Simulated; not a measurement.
Reactions of C2H7AlOS, SMILES `[CH3][AlH][O]CS`.

Isolated molecules relaxed with PBE0-D4/def2-TZVP; ΔE leaves out vibrations. CCSD(T)/CBS adds triple-zeta CCSD(T) − MP2 to the extrapolated MP2 energy (def2 sets, frozen cores). This one scheme is used for every species. Functionals use def2-TZVPP. For Br, Ge, Se outer-core shells are correlated without core-valence functions, which leaves a few kJ/mol of doubt a bond. Scalar relativity is left out up to krypton. One conformer a species, not always the lowest. Close contacts that the SMILES don't draw, and that count in the energies: S···Al 2.56 Å in `[CH3][AlH][O]CS`; S···Al 2.54 Å in `[AlH2][O]CS`.

| reaction | B2PLYP (kJ/mol) | ωB97X-V (kJ/mol) | CCSD(T)/CBS(def2) (kJ/mol) |
| --- | --- | --- | --- |
| `[CH3][AlH][O]CS` + `[SH][GeH3]` → `SC[S][GeH3]` + `[CH3][AlH][OH]` | -13 | -7 | -18 |
| `[CH3][AlH][O]CS` + `[SiH3]N[SiH3]` → `[CH3][AlH][N]([SiH3])[SiH3]` + `OCS` | 60 | 59 | 55 |
| `[CH3][AlH][O]CS` + CH₃SH → `[CH3][AlH][S]C` + `OCS` | 53 | 54 | 51 |
| `[CH3][AlH][O]CS` + `COCCO` → `COCCOC` + `[AlH2][O]CS` | 94 | 89 | 98 |
| `[CH3][AlH][O]CS` + HBr → `[CH3][AlH][Br]` + `OCS` | -8 | -6 | -8 |
| `[CH3][AlH][O]CS` + `[CH3][GeH3]` → `[CH3][AlH][GeH2][CH3]` + `OCS` | 147 | 148 | 144 |
| `[CH3][AlH][O]CS` + `CCN` → `CCNCS` + `[CH3][AlH][OH]` | -10 | -6 | -10 |
| `[CH3][AlH][O]CS` + `BS` → `[CH3][AlH][BH]S` + `OCS` | 194 | 192 | 191 |
| `[CH3][AlH][O]CS` + `CO[SiH](F)[SeH]` → `CO[SiH](F)[Se]C` + `[AlH2][O]CS` | 52 | 51 | 52 |
| `[CH3][AlH][O]CS` + `[SiH3]S` → `[CH3][AlH][S][SiH3]` + `OCS` | 39 | 38 | 35 |

Largest T1 diagnostic: 0.015, for `BS`.

Wall times of runs on species here (2 to 16 atoms): PBE0-D4/def2-TZVPP single point (24 runs), 0.35 to 7.5 s each on 2 to 4 threads, plus one NVIDIA H100 GPU for 3 of the runs; PBE0-D4/def2-TZVP vibrational analysis (17 runs), 3.5 s to 4.1 min each on 2 to 4 threads, plus one NVIDIA H100 GPU for one of the runs. They ran on various AMD EPYC, Arm Neoverse and Intel Xeon processors (where recorded). Some hosts and some GPUs were shared, and the program was a development build.
